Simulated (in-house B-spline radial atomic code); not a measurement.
## Ionising At80+ with different functionals

Computed with a radial B-spline atomic code at the basis-set limit: scalar-relativistic (spin-free X2C) Hamiltonian, Fermi nucleus of rms radius 5.53912 fm, spin-polarised at highest spin, spherical fractional occupations for the functionals. The ionisation energy is the difference of two self-consistent energies, [He] 2s2 2p1 → [He] 2s2, without Breit or QED terms; ε is the level of the shell that loses the electron (its least bound occupied spin orbital). There is no spin-orbit coupling in this Hamiltonian.

Hybrids are left out here: with spherical fractional occupations of an open shell their exact exchange keeps a self-interaction that integer-occupation calculations don't have.

```tsv
method	rung	ΔSCF (eV)	-ε(2p) (eV)
LDA exchange-only	LDA	?	?
BP86	GGA	24131.3	23935.0
PBEsol	GGA	?	?
OLYP	GGA	24126.2	23935.0
```

(1) What does PBEsol give?

(2) What does LDA exchange-only give?

(3) How do they compare with the NIST value?

Results:

(1) ΔSCF 24122.3 eV, and -ε(2p) = 23926.8 eV.

(2) ΔSCF 24115.1 eV, and -ε(2p) = 23919.7 eV.

(3) NIST lists 26090 eV ± 150 (tabulated theory, ground level to ground level). Errors run from -1974.9 to -1958.7 eV. The correlated functionals all miss on the same side by more than they spread, so the cause is common to them (spin-orbit coupling, Breit-QED terms, multiplet and fine-structure energies, or a listed next ion that isn't the cheapest removal here) and closeness doesn't rank the functionals.

Time and hardware: 4 timed runs behind this took 0.07 to 0.08 s of wall time each, on one thread (processor not recorded).
